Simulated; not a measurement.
The numbers below are computed, except where a source is named.
All-electron atom: Cm58+ in [Kr] 4d2.

Level of theory: scalar-relativistic Kohn-Sham, SCAN, spin-polarised, spherical densities, finite nucleus; open shells are filled with parallel spins first (spin-orbit coupling, left out, can overturn this in heavy ions); meta-GGA in the generalised Kohn-Sham scheme; Fermi nuclear charge, rms radius 5.8153 fm (a radial shooting solver on a logarithmic mesh with Libxc functionals).

Energy parts (eV):
total: -776408.42
kinetic: 942841.50
electron-nucleus: -1848524.04
Hartree: 139502.30
exchange-correlation: -10228.17

Orbitals (lengths in bohr, moments of r in powers of bohr):
1s up: occ. 1; eigenvalue (eV) -132138.1; <r^4> 1.558e-07; <1/r> 132.6
1s down: occ. 1; eigenvalue (eV) -132137.9; <r^4> 1.558e-07; <1/r> 132.6
2s up: occ. 1; eigenvalue (eV) -27824.69; <r^4> 0.00002076; <1/r> 31.34
2s down: occ. 1; eigenvalue (eV) -27821.65; <r^4> 0.00002076; <1/r> 31.34
2p up: occ. 3; eigenvalue (eV) -23363.64; <r^4> 0.00001973; <1/r> 25.54
2p down: occ. 3; eigenvalue (eV) -23360.67; <r^4> 0.00001973; <1/r> 25.54
3s up: occ. 1; eigenvalue (eV) -9470.456; <r^4> 0.0006911; <1/r> 11.67
3s down: occ. 1; eigenvalue (eV) -9468.610; <r^4> 0.0006903; <1/r> 11.67
3p up: occ. 3; eigenvalue (eV) -8227.582; <r^4> 0.0008326; <1/r> 10.06
3p down: occ. 3; eigenvalue (eV) -8225.381; <r^4> 0.0008310; <1/r> 10.06
3d up: occ. 5; eigenvalue (eV) -7248.991; <r^4> 0.0006279; <1/r> 9.270
3d down: occ. 5; eigenvalue (eV) -7245.576; <r^4> 0.0006269; <1/r> 9.270
4s up: occ. 1; eigenvalue (eV) -4454.325; <r^4> 0.01003; <1/r> 5.584
4s down: occ. 1; eigenvalue (eV) -4442.091; <r^4> 0.01005; <1/r> 5.583
4p up: occ. 3; eigenvalue (eV) -3997.488; <r^4> 0.01257; <1/r> 4.989
4p down: occ. 3; eigenvalue (eV) -3985.560; <r^4> 0.01260; <1/r> 4.986
4d up: occ. 2; eigenvalue (eV) -3604.900; <r^4> 0.01282; <1/r> 4.637

The highest occupied level is 4d up at -3604.9 eV. Spin moment in Bohr magnetons: 2. The density falls to 0.001 e/bohr^3 at r = 0.78 bohr.

Empty levels of this run are not shown, since the potential may be unsettled where no density lies.

Time and hardware: the calculation behind this needed 0.18 s on one thread (processor not recorded).
